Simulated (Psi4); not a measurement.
Input for Psi4:
```
memory 2 GB

molecule {
-1 1
O     2.26839967    0.23648295   -0.94664856
C     0.01399973    0.30902939    0.19007090
H    -0.19132679    1.20747699    0.86167798
C    -1.01879722   -0.56413534    0.13347947
H    -1.93523585   -0.39299447    0.68579554
H    -0.97425000   -1.46589618   -0.46246509
}

set {
  basis def2-svp
}

energy('r2scan')
print_variables()
```

Question: What does this run give for the total energy, nuclear repulsion energy?

Answer: 
The total energy comes out as -152.7757 Eh and the nuclear repulsion energy is 48.5105 Eh.

The C–O bond is stretched here to about twice its normal length, and the run is a spin-restricted closed-shell singlet. A broken-symmetry solution, which wasn't tried, may lie lower.

A gas-phase anion may not be bound at this level; its values then depend on the basis.
